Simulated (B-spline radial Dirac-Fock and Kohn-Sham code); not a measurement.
**Binding energies of Ra⁴⁷⁺**

System: the Ra⁴⁷⁺ ion in the configuration [Kr] 4d5; nuclear rms radius 5.7211 fm (A = 226).

Input file task.json (cfg lists n, l and occupation; rrms is the nuclear radius in fm):

```json
{"items": [{
  "Z": 88,
  "q": 47,
  "cfg": [[1, 0, 2], [2, 0, 2], [2, 1, 6], [3, 0, 2], [3, 1, 6], [3, 2, 10], [4, 0, 2], [4, 1, 6], [4, 2, 5]],
  "A": 226,
  "rrms": 5.7211,
  "do": ["binding"]
}]}
```

Launch: `python xray_run.py task.json out`

Method: Dirac-Fock energy differences between relaxed states, corrected for Breit and QED terms. Computed with an atomic code on a B-spline grid. Electron correlation is not included. Energies are counted from the vacuum level.

All terms are in eV, carry their sign (relaxation lowers the binding energy) and add up to the binding energy; ⟨r⟩ is the mean radius of the orbital in the initial state.

| subshell | −ε (Koopmans) | relaxation | Gaunt | retardation | QED | binding energy | ⟨r⟩ (bohr) |
| --- | --- | --- | --- | --- | --- | --- | --- |
| 1s | 106944.6 | -67.84 | -457.56 | 44.17 | -218.76 | 106244.6 | 0.015 |
| 2s | 21686.2 | -28.59 | -55.59 | 4.36 | -35.20 | 21571.2 | 0.060 |
| 2p1/2 | 20937.9 | -33.83 | -92.73 | 9.19 | -2.04 | 20818.5 | 0.049 |
| 2p3/2 | 17857.2 | -28.84 | -60.60 | 13.90 | -4.36 | 17777.3 | 0.059 |
| 3s | 7118.6 | -7.84 | -11.80 | 0.96 | -8.46 | 7091.5 | 0.155 |
| 3p1/2 | 6785.9 | -8.85 | -19.28 | 1.66 | -0.74 | 6758.7 | 0.146 |
| 3p3/2 | 6059.2 | -7.31 | -12.46 | 2.96 | -1.19 | 6041.2 | 0.163 |
| 3d3/2 | 5535.7 | -9.59 | -8.83 | 0.83 | 0.60 | 5518.7 | 0.141 |
| 3d5/2 | 5385.8 | -8.95 | -6.36 | 0.91 | 0.22 | 5371.7 | 0.146 |
| 4s | 3206.7 | -1.25 | -3.75 | 0.38 | -2.66 | 3199.4 | 0.318 |
| 4p1/2 | 3051.9 | -1.38 | -5.93 | 0.57 | -0.22 | 3045.0 | 0.314 |
| 4p3/2 | 2822.3 | -1.13 | -3.84 | 1.00 | -0.38 | 2818.0 | 0.338 |
| 4d | 2567.1 | -1.23 | -2.12 | 0.36 | 0.10 | 2564.2 | 0.334 |

For the deepest level, K (1s), the Breit terms make up -0.389 % of the binding energy, QED -0.206 % and orbital relaxation -0.064 %.

Spin-orbit splittings: 2p 3041.2 eV, 3p 717.5 eV, 3d 147.1 eV, 4p 227.0 eV.

Going to the tabulated ground configuration of the next ion removes an electron from N4,5 (4d), computed at 2564.2 eV. NIST lists 2544 ± 4 eV as the ionisation energy of this species (theoretical), -20.18 eV from the computed value. Where a p, d or f shell is open in either ion the computed value averages over both j values and all terms, while the table refers to the lowest levels; that difference holds spin-orbit splitting (largest in heavy or highly charged ions), term energies where several electrons share open shells, and correlation, and it can reach 10 % or more.
